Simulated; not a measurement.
Consider the redistribution: `CB(S)Br` + `CB(N)CCl` → `NB(S)Br` + `CB(C)CCl`.

Calculated with an electronic-structure code (gas phase, PBE0-D4/def2-TZVP geometries, no zero-point term in ΔE). CCSD(T)/CBS is the MP2 limit (def2-TZVPP, def2-QZVPP) plus CCSD(T) − MP2 in def2-TZVPP, frozen cores. Functionals use def2-TZVPP. B3LYP here is the variant with VWN-RPA as its local correlation; programs differ in this. For Br outer-core shells are correlated without core-valence functions, which leaves a few kJ/mol of doubt a bond. Scalar relativity is left out up to krypton. One conformer a species, not always the lowest.

| level | ΔE (kJ/mol) | difference from CCSD(T)/CBS |
| --- | --- | --- |
| PBE-D4 | 28.4 | 0.7 |
| r2SCAN-D4 | 25.3 | -2.4 |
| PBE0-D4 | 26.5 | -1.2 |
| ωB97X-V | 25.4 | -2.3 |
| ωB97M-V | 25.7 | -2.0 |
| PBE | 29.2 | 1.5 |
| B3LYP | 28.7 | 1.0 |
| HF/def2-TZVPP | 24.1 | -3.6 |
| MP2/def2-TZVPP | 26.5 | -1.2 |
| SCS-MP2/def2-TZVPP | 26.7 | -1.0 |
| CCSD/def2-TZVPP | 27.3 | -0.4 |
| CCSD(T)/def2-TZVPP | 28.0 | 0.3 |
| SCS-MP2/def2-QZVPP | 26.6 | -1.1 |
| HF/CBS(def2) | 24.1 | -3.6 |
| MP2/CBS(def2) | 26.2 | -1.5 |
| CCSD/CBS(def2) | 27.0 | -0.7 |
| CCSD(T)/CBS | 27.7 | 0 |

Largest T1 diagnostic among the species: 0.011.

CCSD(T)/CBS has its own doubt, a few kJ/mol and more with outer-core shells, so smaller differences from it don't rank the levels.

Wall times of runs on species here (7 to 13 atoms): PBE-D4/def2-TZVPP single point (4 runs), 1.6 to 4.6 s each on 2 to 4 threads; PBE0-D4/def2-TZVP vibrational analysis, 71 s on one NVIDIA H100 GPU, with 2 threads. They ran on various AMD EPYC and Intel Xeon processors. The hosts and some GPUs were shared, and the program was a development build.
